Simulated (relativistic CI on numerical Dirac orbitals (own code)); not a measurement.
Calculated at this level of theory: Dirac-Coulomb-Breit CI, separate exchange-only KLI orbitals for each configuration, model QED (radiative potential, 1s self-energy scaled to tabulated hydrogen-like ionisation energies), unscaled Slater integrals (own radial code, finite nucleus).

CI space (outside the closed core [Ar] 3d10): 4s²4p⁶4d¹⁰4f², 4s²4p⁶4d⁹4f³, 4s²4p⁶4d¹⁰4f5s, 4s²4p⁵4d¹⁰4f³, 4s²4p⁶4d¹⁰4f5p, 4s²4p⁶4d¹⁰5s², 4s4p⁶4d¹⁰4f³, 4s²4p⁶4d¹⁰5s5p, 4s²4p⁶4d¹⁰4f5d, 4s²4p⁶4d⁹4f²5s, 4s²4p⁶4d¹⁰5p², 4s²4p⁶4d¹⁰5s5d, 4s²4p⁶4d¹⁰4f5f, 4s²4p⁶4d⁹4f²5p, 4s²4p⁶4d¹⁰5p5d, 4s²4p⁶4d¹⁰4f5g, 4s²4p⁶4d¹⁰4f6s, 4s²4p⁶4d¹⁰5d², 4s²4p⁵4d¹⁰4f²5s, 4s²4p⁶4d¹⁰4f6p, 4s²4p⁶4d¹⁰4f6d, 4s²4p⁶4d¹⁰4f6f, 4s²4p⁶4d¹⁰4f7s, 4s4p⁶4d¹⁰4f5s², 4s²4p⁶4d¹⁰4f7p, 4s4p⁶4d¹⁰4f²5s, 4s4p⁶4d¹⁰4f5p², 4p⁶4d¹⁰4f⁴, 4p⁶4d⁹4f⁵, 4p⁵4d¹⁰4f⁵, 4p⁶4d¹⁰4f²5s², 4p⁶4d⁹4f³5s², 4p⁵4d¹⁰4f³5s², 4p⁶4d¹⁰4f5s²5p, 4p⁶4d¹⁰4f5s²5d. Double excitations out of closed p, d and f shells are left out; levels of such configurations are missing from the list, as are those of other unlisted configurations, and high levels can miss mixing partners. These lack a partner that the ground configuration has and come out too high: 4s²4p⁶4d⁹4f²5s, 4s²4p⁶4d⁹4f²5p, 4s²4p⁵4d¹⁰4f²5s.

At this charge energies of transitions that change n are usually good to better than 1 %, and those within a shell (Δn = 0) to a few per cent.

Outline of the computed level scheme of Pa XLIV. Lowest level of each configuration: 4s²4p⁶4d¹⁰4f² ³H4 at 0.000 eV; 4s²4p⁶4d⁹4f³ ⁵H°4 at 283.219 eV.

LS names give the leading component of a level, which can be under half, so a name can repeat, a term be missing and a line seem to break the LS rules.

Timing: the calculation behind this took 5.1 s of wall time on one thread of Intel Xeon 6975P-C (Granite Rapids). The host was shared with other jobs, which can slow a run.
